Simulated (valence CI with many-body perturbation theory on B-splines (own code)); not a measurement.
**E1 line list for Ra⁵⁴⁺**

Computed by configuration interaction combined with many-body perturbation theory (CI+MBPT): six valence electrons over a frozen Dirac-Fock core [Ar] 3d10, radial functions for each j: 9 s, 9 p, 8 d, 6 f, 3 g, 1 h, with the one-electron correlation potential Σ1, the two-electron term Σ2, the three-electron term Σ3, Breit, model QED; selected CI, second order for the rest, scaled by the run's own slope (own B-spline code, finite nucleus).

The last digits are not significant, and no measured levels were compared; by estimate large intervals hold to a few tenths of a per cent, small ones and those within an open d or f shell to about a per cent. Among the levels kept, up to 640 cm⁻¹ of a level comes from second order outside the variational space, and about a tenth of that is noise between levels of different J, which matters for small intervals.

Lines 51 to 100 of 161 in falling wavelength, among levels below 515.89 eV, chosen from the strongest by gf and those to the six lowest levels. Wavelengths and rates use the calculated energies. Electric multipoles are in the length gauge with retardation, E1 and E2 with the static RPA response of the core. Weak lines are less certain than strong ones. Lines between different terms over intervals too small for the method are left out, as are lines whose strength nearly cancels. The highest levels of a list are the least certain.

Levels are named by their leading jj configuration (3d3/2^4 stands for four electrons in 3d with j = 3/2), which in mixed levels can hold well under half, so a name can repeat and another be missing. Letters in brackets count levels of one name in rising energy.

| λ vac (nm) | Upper | Lower | A (s⁻¹) | S (a.u.) with core polarisation | S without |
| --- | --- | --- | --- | --- | --- |
| 9.080 | (4s 4p1/2^2 4p3/2^3) J=2 | (4s^2 4p1/2 4p3/2^3) J=2 | 1.83e+10 | 3.38e-02 | 3.57e-02 |
| 8.960 | (4s^2 4p1/2^2 4d3/2^2) J=2 | (4s^2 4p1/2^2 4p3/2 4d5/2) J=3 | 1.74e+08 | 3.10e-04 | 3.25e-04 |
| 8.725 | (4s 4p1/2^2 4p3/2^3) J=2 | (4s^2 4p1/2 4p3/2^3) J=1 | 2.35e+10 | 3.85e-02 | 4.06e-02 |
| 8.543 | (4s^2 4p1/2^2 4d3/2^2) J=0 | (4s^2 4p1/2^2 4p3/2 4d5/2) J=1 | 5.35e+07 | 1.65e-05 | 1.71e-05 |
| 8.172 | (4s^2 4p1/2^2 4d3/2^2) J=2 | (4s^2 4p1/2^2 4p3/2 4d5/2) J=2 | 4.51e+07 | 6.08e-05 | 6.41e-05 |
| 8.126 | (4s 4p1/2^2 4p3/2^3) J=1 | (4s^2 4p1/2 4p3/2^3) J=2 | 5.84e+10 | 4.64e-02 | 4.89e-02 |
| 7.841 | (4s 4p1/2^2 4p3/2^3) J=1 | (4s^2 4p1/2 4p3/2^3) J=1 | 1.26e+10 | 8.97e-03 | 9.47e-03 |
| 6.420 | (4s^2 4p1/2 4p3/2^2 4d3/2) J=2 [a] | (4s^2 4p1/2 4p3/2^3) J=2 | 5.85e+09 | 3.82e-03 | 4.00e-03 |
| 6.417 | (4s^2 4p1/2 4p3/2^2 4d3/2) J=1 [a] | (4s^2 4p1/2 4p3/2^3) J=2 | 2.01e+10 | 7.87e-03 | 8.25e-03 |
| 6.396 | (4s^2 4p1/2^2 4d3/2 4d5/2) J=3 | (4s^2 4p1/2^2 4p3/2 4d5/2) J=3 | 7.28e+09 | 6.58e-03 | 6.89e-03 |
| 6.393 | (4s^2 4p1/2^2 4d3/2 4d5/2) J=2 | (4s^2 4p1/2^2 4p3/2 4d5/2) J=1 | 9.74e+09 | 6.28e-03 | 6.59e-03 |
| 6.290 | (4s^2 4p1/2^2 4d3/2 4d5/2) J=1 | (4s^2 4p1/2^2 4p3/2 4d5/2) J=1 | 6.32e+09 | 2.33e-03 | 2.44e-03 |
| 6.277 | (4s^2 4p1/2^2 4d3/2 4d5/2) J=4 | (4s^2 4p1/2^2 4p3/2 4d5/2) J=3 | 4.25e+09 | 4.67e-03 | 4.90e-03 |
| 6.268 | (4s^2 4p1/2^2 4p3/2 4d3/2) J=1 | (4s^2 4p1/2^2 4p3/2^2) J=0 | 1.40e+10 | 5.12e-03 | 5.36e-03 |
| 6.258 | (4s^2 4p1/2 4p3/2^2 4d3/2) J=3 [a] | (4s^2 4p1/2 4p3/2^3) J=2 | 6.76e+09 | 5.73e-03 | 6.00e-03 |
| 6.240 | (4s^2 4p1/2 4p3/2^2 4d3/2) J=2 [a] | (4s^2 4p1/2 4p3/2^3) J=1 | 1.46e+09 | 8.74e-04 | 9.18e-04 |
| 6.238 | (4s^2 4p1/2 4p3/2^2 4d3/2) J=1 [a] | (4s^2 4p1/2 4p3/2^3) J=1 | 5.98e+09 | 2.15e-03 | 2.24e-03 |
| 6.229 | (4s^2 4p1/2^2 4d3/2 4d5/2) J=2 | (4s^2 4p1/2^2 4p3/2 4d5/2) J=3 | 1.27e+10 | 7.59e-03 | 7.94e-03 |
| 6.213 | (4s^2 4p1/2 4p3/2^2 4d3/2) J=0 | (4s^2 4p1/2 4p3/2^3) J=1 | 4.26e+10 | 5.04e-03 | 5.27e-03 |
| 6.099 | (4s^2 4p1/2^2 4d3/2^2) J=2 | (4s^2 4p1/2^2 4p3/2 4d3/2) J=3 | 1.93e+10 | 1.08e-02 | 1.13e-02 |
| 6.083 | (4s^2 4p1/2^2 4d3/2^2) J=2 | (4s^2 4p1/2^2 4p3/2 4d3/2) J=1 | 2.39e+10 | 1.33e-02 | 1.39e-02 |
| 6.062 | (4s^2 4p1/2^2 4p3/2 4d3/2) J=2 | (4s^2 4p1/2^2 4p3/2^2) J=2 | 2.32e+10 | 1.27e-02 | 1.33e-02 |
| 5.984 | (4s^2 4p1/2^2 4d3/2 4d5/2) J=3 | (4s^2 4p1/2^2 4p3/2 4d5/2) J=2 | 1.76e+10 | 1.30e-02 | 1.37e-02 |
| 5.946 | (4s^2 4p1/2^2 4d3/2^2) J=2 | (4s^2 4p1/2^2 4p3/2 4d3/2) J=2 | 2.44e+10 | 1.27e-02 | 1.33e-02 |
| 5.925 | (4s^2 4p1/2^2 4p3/2 4d3/2) J=1 | (4s^2 4p1/2^2 4p3/2^2) J=2 | 4.00e+10 | 1.23e-02 | 1.29e-02 |
| 5.910 | (4s^2 4p1/2^2 4p3/2 4d3/2) J=3 | (4s^2 4p1/2^2 4p3/2^2) J=2 | 4.02e+09 | 2.87e-03 | 3.01e-03 |
| 5.895 | (4s^2 4p1/2 4p3/2^2 4d3/2) J=2 [b] | (4s^2 4p1/2 4p3/2^3) J=2 | 6.39e+09 | 3.23e-03 | 3.39e-03 |
| 5.847 | (4s^2 4p1/2^2 4d3/2 4d5/2) J=3 | (4s^2 4p1/2^2 4p3/2 4d5/2) J=4 | 1.45e+10 | 1.00e-02 | 1.05e-02 |
| 5.838 | (4s^2 4p1/2^2 4d3/2 4d5/2) J=2 | (4s^2 4p1/2^2 4p3/2 4d5/2) J=2 | 4.96e+08 | 2.44e-04 | 2.56e-04 |
| 5.752 | (4s^2 4p1/2^2 4d3/2 4d5/2) J=1 | (4s^2 4p1/2^2 4p3/2 4d5/2) J=2 | 2.79e+10 | 7.87e-03 | 8.24e-03 |
| 5.749 | (4s^2 4p1/2^2 4d3/2^2) J=0 | (4s^2 4p1/2^2 4p3/2 4d3/2) J=1 | 8.89e+10 | 8.33e-03 | 8.72e-03 |
| 5.748 | (4s^2 4p1/2^2 4d3/2 4d5/2) J=4 | (4s^2 4p1/2^2 4p3/2 4d5/2) J=4 | 3.90e+10 | 3.29e-02 | 3.44e-02 |
| 5.743 | (4s^2 4p1/2 4p3/2^2 4d3/2) J=2 [b] | (4s^2 4p1/2 4p3/2^3) J=1 | 1.21e+09 | 5.64e-04 | 5.89e-04 |
| 5.689 | (4s^2 4p1/2^2 4p3/2 4f5/2) J=2 | (4s^2 4p1/2^2 4p3/2 4d5/2) J=1 | 1.54e+09 | 6.98e-04 | 7.29e-04 |
| 5.675 | (4s^2 4p1/2^2 4p3/2 4f5/2) J=3 | (4s^2 4p1/2^2 4p3/2 4d5/2) J=3 | 9.28e+09 | 5.86e-03 | 6.12e-03 |
| 5.627 | (4s^2 4p1/2^2 4p3/2 4f5/2) J=1 | (4s^2 4p1/2^2 4p3/2 4d5/2) J=1 | 6.22e+09 | 1.64e-03 | 1.71e-03 |
| 5.607 | (4s^2 4p1/2 4p3/2^2 4d3/2) J=3 [b] | (4s^2 4p1/2 4p3/2^3) J=2 | 9.94e+08 | 6.05e-04 | 6.36e-04 |
| 5.563 | (4s^2 4p1/2 4p3/2^2 4d3/2) J=2 [c] | (4s^2 4p1/2 4p3/2^3) J=2 | 1.28e+09 | 5.45e-04 | 5.77e-04 |
| 5.560 | (4s^2 4p1/2^2 4p3/2 4f5/2) J=2 | (4s^2 4p1/2^2 4p3/2 4d5/2) J=3 | 7.76e+09 | 3.29e-03 | 3.43e-03 |
| 5.518 | (4s^2 4p1/2 4p3/2^2 4d3/2) J=1 [b] | (4s^2 4p1/2 4p3/2^3) J=2 | 8.49e+09 | 2.11e-03 | 2.19e-03 |
| 5.449 | (4s^2 4p1/2^2 4p3/2 4f5/2) J=4 | (4s^2 4p1/2^2 4p3/2 4d5/2) J=3 | 7.88e+09 | 5.66e-03 | 5.85e-03 |
| 5.428 | (4s^2 4p1/2 4p3/2^2 4d3/2) J=2 [c] | (4s^2 4p1/2 4p3/2^3) J=1 | 1.99e+08 | 7.83e-05 | 8.01e-05 |
| 5.384 | (4s^2 4p1/2 4p3/2^2 4d3/2) J=1 [b] | (4s^2 4p1/2 4p3/2^3) J=1 | 2.90e+09 | 6.70e-04 | 7.07e-04 |
| 5.349 | (4s^2 4p1/2^2 4p3/2 4f5/2) J=3 | (4s^2 4p1/2^2 4p3/2 4d5/2) J=2 | 1.66e+09 | 8.80e-04 | 9.12e-04 |
| 5.301 | (4s^2 4p1/2 4p3/2^2 4d3/2) J=1 [c] | (4s^2 4p1/2 4p3/2^3) J=2 | 1.61e+08 | 3.55e-05 | 3.89e-05 |
| 5.246 | (4s^2 4p1/2^2 4p3/2 4f5/2) J=2 | (4s^2 4p1/2^2 4p3/2 4d5/2) J=2 | 4.43e+09 | 1.58e-03 | 1.64e-03 |
| 5.239 | (4s^2 4p1/2^2 4p3/2 4f5/2) J=3 | (4s^2 4p1/2^2 4p3/2 4d5/2) J=4 | 2.24e+08 | 1.11e-04 | 1.15e-04 |
| 5.219 | (4s^2 4p1/2^2 4p3/2 4f7/2) J=4 | (4s^2 4p1/2^2 4p3/2 4d5/2) J=3 | 3.24e+09 | 2.04e-03 | 2.08e-03 |
| 5.217 | (4s^2 4p1/2^2 4p3/2 4f7/2) J=3 | (4s^2 4p1/2^2 4p3/2 4d5/2) J=3 | 3.98e+10 | 1.95e-02 | 2.03e-02 |
| 5.193 | (4s^2 4p1/2^2 4p3/2 4f5/2) J=1 | (4s^2 4p1/2^2 4p3/2 4d5/2) J=2 | 5.88e+09 | 1.22e-03 | 1.27e-03 |

Run time: the run behind this took 15 min (wall time) on one thread of Intel Xeon at 2.3 GHz. The host was shared, so the time is rough.
